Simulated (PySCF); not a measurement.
C4H8S, SMILES C1CSCC1. Atoms are numbered in the order given.

```xyz
13

C     -0.2753    -0.7142     1.2841
C      0.2753     0.7142     1.2841
C     -0.1371     1.3404    -0.0500
S      0.0000     0.0000    -1.3171
C      0.1371    -1.3404    -0.0500
H      0.0984    -1.3060     2.1357
H     -1.3756    -0.6863     1.3569
H     -0.0984     1.3060     2.1357
H      1.3756     0.6863     1.3569
H     -1.1776     1.6998    -0.0175
H      0.5086     2.1805    -0.3431
H      1.1776    -1.6998    -0.0175
H     -0.5086    -2.1805    -0.3431
```
Charge 0, spin multiplicity 1.

Geometry optimised at B3LYP-D3(BJ)/def2-SVP. Other conformers were not sampled.

Calculation: ωB97X/def2-TZVP (PySCF).

Atomic charges (e):

| atom | IAO | meta-Löwdin | Mulliken |
|---|---|---|---|
| C1 | (withheld) | -0.19 | -0.21 |
| C2 | (withheld) | -0.19 | -0.21 |
| C3 | -0.33 | -0.25 | -0.21 |
| S4 | 0.02 | -0.02 | -0.11 |
| C5 | -0.33 | -0.25 | -0.21 |
| H6 | (withheld) | 0.11 | 0.12 |
| H7 | (withheld) | 0.10 | 0.11 |
| H8 | (withheld) | 0.11 | 0.12 |
| H9 | (withheld) | 0.10 | 0.11 |
| H10 | (withheld) | 0.11 | 0.12 |
| H11 | (withheld) | 0.12 | 0.13 |
| H12 | (withheld) | 0.11 | 0.12 |
| H13 | (withheld) | 0.12 | 0.13 |

Problem. Some entries are withheld; supply them. (An estimate is asked for; the answer gives what the named calculation found.)

Solution. 
- C1, IAO: -0.25
- C2, IAO: -0.25
- H6, IAO: 0.14
- H7, IAO: 0.13
- H8, IAO: 0.14
- H9, IAO: 0.13
- H10, IAO: 0.14
- H11, IAO: 0.15
- H12, IAO: 0.14
- H13, IAO: 0.15

Computed Mayer and Wiberg (Löwdin basis) orders of the bonds:
```csv
bond,Mayer,Wiberg
C1–C2,0.95,1.21
C2–C3,0.99,1.25
C3–S4,1.05,1.35
C1–C5,0.99,1.25
S4–C5,1.05,1.35
C1–H6,0.97,0.85
C1–H7,0.98,0.85
C2–H8,0.97,0.85
C2–H9,0.98,0.85
C3–H10,0.97,0.89
C3–H11,0.97,0.89
C5–H12,0.97,0.89
C5–H13,0.97,0.89
```
